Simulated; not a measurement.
Input:

Input:
```yaml
crystal:
  periodic: [false, false, false]
  atoms:
    - {symbol: Te, position_ang: [-0.00000000, -0.00000000, -0.55241785]}
    - {symbol: Cl, position_ang: [0.00000000, 0.00000000, 1.68974872]}
basis:
  gaussian:
    orbitals: def2-TZVPD
hamiltonian:
  xc: {name: B2PLYP}
total_charge: 2
magnetization: {spin_polarized: true, initial_magnetization: 1}
correlation: {electrons: outside_noble_gas}
```

Question: What final total energy does it print?

Answer: -726.89924 Eh (B2PLYP/def2-TZVPD). The basis has 105 functions.
